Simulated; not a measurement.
The numbers below are computed, except where a source is named.
Species: Th LX. Configuration: [Ar] 3d10 4s2 4p1.

Code: a radial shooting solver on a logarithmic mesh with Libxc functionals. Model: non-relativistic Kohn-Sham, PBE, spin-polarised, spherical densities, point nucleus; open shells are filled with parallel spins first (spin-orbit coupling, left out, can overturn this in heavy ions); relativity is left out, which matters for an element this heavy.

Energy parts (hartree):
| part | energy |
|---|---|
| total | -21509.8459 |
| kinetic | 21508.1116 |
| electron-nucleus | -46317.0695 |
| Hartree | 3582.6044 |
| exchange-correlation | -283.4925 |

Orbitals (lengths in bohr, moments of r in powers of bohr; <r^-3> diverges for s and p1/2):
| orbital | occ. | eigenvalue (hartree) | <r> | <r^-3> | <1/r> |
|---|---|---|---|---|---|
| 1s up | 1 | -3654.005 | 0.01680 | - | 89.45 |
| 1s down | 1 | -3653.956 | 0.01680 | - | 89.45 |
| 2s up | 1 | -733.7457 | 0.07023 | - | 21.24 |
| 2s down | 1 | -733.7204 | 0.07023 | - | 21.24 |
| 2p up | 3 | -714.0549 | 0.05923 | 26380 | 21.27 |
| 2p down | 3 | -714.0126 | 0.05923 | 26370 | 21.27 |
| 3s up | 1 | -269.9672 | 0.1715 | - | 8.547 |
| 3s down | 1 | -269.9136 | 0.1715 | - | 8.548 |
| 3p up | 3 | -260.7995 | 0.1624 | 6245 | 8.503 |
| 3p down | 3 | -260.7414 | 0.1624 | 6246 | 8.504 |
| 3d up | 5 | -244.1151 | 0.1405 | 1133 | 8.424 |
| 3d down | 5 | -244.0656 | 0.1405 | 1133 | 8.425 |
| 4s up | 1 | -137.7888 | 0.3276 | - | 4.438 |
| 4s down | 1 | -137.5078 | 0.3276 | - | 4.438 |
| 4p up | 1 | -133.6570 | 0.3219 | 2219 | 4.395 |
| 4p down | 0 | -133.3797 | 0.3219 | 2220 | 4.396 |
| 4d up | 0 | -126.4943 | 0.3066 | 393.2 | 4.307 |
| 4d down | 0 | -126.2399 | 0.3064 | 394.1 | 4.310 |
| 5s up | 0 | -83.63501 | 0.5341 | - | 2.727 |
| 5s down | 0 | -83.51052 | 0.5344 | - | 2.726 |

The highest occupied level is 4p up at -3637.0 eV. The spin density at the nucleus is -4.600 e/bohr^3 (1s -3.748, 2s 0.394, 3s -1.238, 4s -0.008). Summed over all electrons, <r^2> = 0.8731 bohr^2, which gives a Langevin (diamagnetic) susceptibility term of -0.692 x 10^-6 cm^3/mol.

The calculation behind this took 0.13 s on one thread (processor not recorded).
